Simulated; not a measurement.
Species: neutral tennessine. Configuration: [Rn] 5f14 6d9 7s2 7p6 (a chosen configuration; the ground configuration is not known). All-electron calculation, Dirac Kohn-Sham, PBE, spin-unpolarised, spherical densities, point nucleus; open shells are shared between the two j in proportion to 2j + 1. Program: a radial shooting solver on a logarithmic mesh with Libxc functionals.

Normalised radial functions P(r) = r R(r) (large component), r in bohr:

```
   r/bohr * 5f7/2, o 6d5/2 (the largest magnitude, 1.33, reaches the edge; | marks zero, & curves that meet)
0.0005919                             &
0.0008151                             &
 0.001122                             &
 0.001533                             &
 0.002112                             &
 0.002908                             &
 0.004005                             &
 0.005515                             &
 0.007595                             &
  0.01046                             &
   0.0144                             *o
  0.01968                             *o
   0.0271                             * o
  0.03732                             |*  o
  0.05139                             |  * o
  0.07078                             |    o*
  0.09747                             |  o       *
   0.1342                          o  |               *
   0.1848                      o      |               *
   0.2525                         o   |     *
   0.3478                 *           |     o
   0.4789  *                          |         o
   0.6595  *                          o
   0.9083            * o              |
    1.251         o             *     |
    1.723              o             *|
    2.372                       o     *
    3.241                           o *
    4.463                             &
    6.146                             &
    8.464                             &
```

5f7/2: eigenvalue -137.45 eV, 1 radial node at r = 0.283 bohr, <r> = 0.634 bohr, 90 % of the charge inside 0.945 bohr. 6d5/2: eigenvalue -30.778 eV, 3 radial nodes at r = 0.115, 0.288, 0.660 bohr, <r> = 1.38 bohr, 90 % of the charge inside 2.00 bohr.

Cost: the calculation behind this took 0.32 s on one thread (processor not recorded).
